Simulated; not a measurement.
Problem. Ionisation of neutral rutherfordium, [Rn] 5f14 6d2 7s2, to [Rn] 5f14 6d1 7s2 as the strength of local exchange is varied. Calculated with a radial shooting solver on a logarithmic mesh with Libxc functionals: scalar-relativistic Kohn-Sham, Slater X-alpha exchange (alpha = 2/3 is LDA exchange), no correlation, spin-polarised, spherical densities, finite nucleus; open shells are filled with parallel spins first (spin-orbit coupling, left out, can overturn this in heavy ions); Fermi nuclear charge, rms radius 5.95 fm (estimated from 0.836 A^(1/3) + 0.57 fm).

alpha  E(Rf) (hartree)  exchange (hartree)  IE (eV)  -e of the level emptied (eV)  <r> of it (bohr)
0.578      -38355.7371           -487.2527    4.398                    1.259 (6d)             3.050
0.667      -38431.6404           -563.4690    5.182                    1.856 (6d)             2.867
0.731      -38486.3218           -618.4707    5.785                    2.339 (6d)             2.760
0.737      -38491.4525           -623.6355    5.843                    2.386 (6d)             2.750
0.743      -38496.5838           -628.8017    5.901                    2.434 (6d)             2.741
1.012      -38727.3868           -861.8837    8.783                    4.910 (6d)             2.421
1.025      -38738.5778           -873.2204    8.935                    5.045 (6d)             2.409
?          -38351.4776           -482.9802    4.356                    1.229 (6d)             3.062

Which alpha was used in the last row?

Solution. alpha = 0.573. NIST Atomic Spectra Database: 6.02 +/- 0.04 eV (theoretical). The Delta-SCF value meets it near alpha = 0.75. Open shells are spherical and high-spin; term and fine-structure splittings are not resolved. Spin-orbit splitting is averaged out at the scalar-relativistic level.

Cost: 16 timed runs behind this took 0.29 to 0.33 s of wall time each (median 0.3 s), on one thread (processor not recorded).
